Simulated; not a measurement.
The numbers below are computed, except where a source is named.
P3+, 12 electrons, occupied as [Ne] 3s2.

Code: a radial shooting solver on a logarithmic mesh with Libxc functionals. Model: non-relativistic Kohn-Sham, BLYP, spin-polarised, spherical densities, point nucleus.

Energy parts (Ry):
part                       energy
total                  -678.15571
kinetic                 677.34210
electron-nucleus      -1580.88756
Hartree                 269.69015
exchange-correlation    -44.30040

Orbitals (lengths in bohr, moments of r in powers of bohr):
\begin{tabular}{lrrrrrr}
orbital & occ. & eigenvalue (Ry) & <r> & <r^4> & <r^2> & <1/r> \\ \hline
1s & 2 & -155.7454 & 0.1040 & 0.0005454 & 0.01454 & 14.56 \\
2s & 2 & -15.52910 & 0.5207 & 0.1906 & 0.3231 & 2.812 \\
2p & 6 & -11.98589 & 0.4836 & 0.1871 & 0.2932 & 2.716 \\
3s & 2 & -3.34228 & 1.673 & 15.97 & 3.201 & 0.8247 \\
\end{tabular}

The highest occupied level is 3s at -45.474 eV. For comparison, the ionisation energy in NIST's Atomic Spectra Database is 51.444 eV (measured). In exact Kohn-Sham theory the highest level is minus the ionisation energy, but local and semilocal functionals leave it too shallow, through self-interaction and a potential that decays too fast; potentials with the right tail come closer. The density falls to 0.001 e/bohr^3 at r = 3.09 bohr. Virial ratio -V/T = 2.00120. The electron density at the nucleus is 2197 e/bohr^3.

Cost: the run behind this needed 0.12 s (wall time) on one thread (processor not recorded).
